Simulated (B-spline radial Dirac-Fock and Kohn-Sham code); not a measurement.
# Og: non-radiative channels of the K vacancy

System: the free oganesson atom in the configuration 1s2 2s2 2p6 3s2 3p6 3d10 4s2 4p6 4d10 4f14 5s2 5p6 5d10 5f14 6s2 6p6 6d10 7s2 7p6 (predicted ground configuration).

Input of the calculation (task.json; shells as n, l, electrons):

```json
{"items": [{
  "Z": 118,
  "q": 0,
  "cfg": [[1, 0, 2], [2, 0, 2], [2, 1, 6], [3, 0, 2], [3, 1, 6], [3, 2, 10], [4, 0, 2], [4, 1, 6], [4, 2, 10], [4, 3, 14], [5, 0, 2], [5, 1, 6], [5, 2, 10], [5, 3, 14], [6, 0, 2], [6, 1, 6], [6, 2, 10], [7, 0, 2], [7, 1, 6]],
  "A": 295,
  "rrms": 6.1352,
  "do": ["binding", "quiet", "decay"],
  "holes": ["K", "L1", "L2", "L3", "M1", "M2", "M3", "M4", "M5", "N1", "N2", "N3", "N4", "N5", "N6", "N7"]
}]}
```

Launch: `python xray_run.py task.json out`

These are calculated numbers from a B-spline atomic structure program; the model is independent-particle radiative and Coulomb Auger rates from relativistic LDA hole-state orbitals, with Dirac-Fock energies. Kinetic energies are configuration averages from the vacuum level; the two-hole energies are estimated from single-hole states. The rates lack the Breit term, which in heavy atoms raises K-L1L1 and K-L1L2.

| transition | kinetic energy (eV) | width (meV) | share (%) |
| --- | --- | --- | --- |
| K-L1L1 | 127435.8 | 592 | 13.7 |
| K-L1L2 | 128462.2 | 1260 | 29.1 |
| K-L1L3 | 143168.6 | 216 | 5.0 |
| K-L2L3 | 144118.6 | 395 | 9.1 |
| K-L3L3 | 158773.0 | 72.9 | 1.7 |
| K-L1M1 | 161443.1 | 250 | 5.8 |
| K-L1M2 | 161941.9 | 300 | 6.9 |
| K-L2M1 | 162463.0 | 212 | 4.9 |
| K-L2M3 | 166616.1 | 96.4 | 2.2 |
| K-L1N2 | 170732.7 | 86.5 | 2.0 |

The listed channels hold 80 % of the non-radiative rate. Summed by principal shells, of 4.32 eV in all: KLL 59.3 %, KLM 25.5 %, KLN 7.3 %, KMM 2.6 %, KLO 2.2 %, KMN 1.5 %.
